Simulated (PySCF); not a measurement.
Job file and geometry (Å, from GFN2-xTB) of an NMR shielding run on SMILES S[Si](Br)(Br)Br, Br3HSSi, GIAO PBE0/pcSseg-1 NMR shielding, non-relativistic, gas phase (PySCF 2.14.0, density-fitted response routines); density fitting, a coarse starting grid and PySCF grid level 2 are the driver's defaults:

```
{"job": {"kind": "nmr", "xc": "PBE0", "basis": "pcSseg-1"}, "charge": 0, "multiplicity": 1}
S      1.425410    -0.679780    -0.885422
Si    -0.406577     0.011395    -0.010793
Br    -0.520910     2.228379     0.027857
Br    -2.073776    -0.770703    -1.227554
Br    -0.646829    -0.696965     2.079713
H      2.225806    -0.090338    -0.005376
```

Question: What does the program print?

Answer: 
```
coarse grid: 37200 points
cycle   1  E = -8408.8570249740  dE = -3.042e+00  |g| = 1.220e+00  |ddm| = 2.978e+00
cycle   2  E = -8408.8278246209  dE =  2.920e-02  |g| = 7.484e-01  |ddm| = 1.153e+00
cycle   3  E = -8408.8925689864  dE = -6.474e-02  |g| = 3.327e-01  |ddm| = 1.054e+00
cycle   4  E = -8408.9252917307  dE = -3.272e-02  |g| = 7.381e-02  |ddm| = 4.372e-01
cycle   5  E = -8408.9261657512  dE = -8.740e-04  |g| = 1.015e-02  |ddm| = 7.284e-02
cycle   6  E = -8408.9261883992  dE = -2.265e-05  |g| = 2.584e-03  |ddm| = 1.761e-02
cycle   7  E = -8408.9261903050  dE = -1.906e-06  |g| = 6.027e-04  |ddm| = 4.214e-03
final grid: 68272 points
cycle   8  E = -8408.9261916103  dE = -3.046e-08  |g| = 5.868e-04  |ddm| = 1.301e-03
cycle   9  E = -8408.9261916078  dE =  2.488e-09  |g| = 5.796e-04  |ddm| = 1.240e-03
cycle  10  E = -8408.9261916713  dE = -6.347e-08  |g| = 6.415e-05  |ddm| = 6.719e-04
cycle  11  E = -8408.9261916720  dE = -7.494e-10  |g| = 7.975e-06  |ddm| = 7.218e-05
converged SCF energy = -8408.9261916720

GIAO shielding tensors (ppm)
atom      isotropic    diamagn.    paramagn.     s11        s22        s33       span
  0 S      545.640    1055.785    -510.145    374.479    531.841    730.600    356.120
  1 Si     284.709     872.677    -587.968    258.064    296.743    299.321     41.257
  2 Br    2072.724    3124.295   -1051.571   1725.708   1822.907   2669.557    943.849
  3 Br    2207.614    3123.449    -915.834   1870.731   2022.636   2729.476    858.745
  4 Br    2072.355    3124.295   -1051.941   1725.347   1822.325   2669.393    944.046
  5 H       29.395      29.126       0.269     22.360     26.757     39.069     16.709
```

Relativistic effects, spin–orbit coupling among them, are left out; they matter for Br and for the light atoms bonded to it.

Size and cost of the density-fitted run: 176 basis functions, 20 s wall time on 1 thread of an Arm Neoverse V2, shared host.
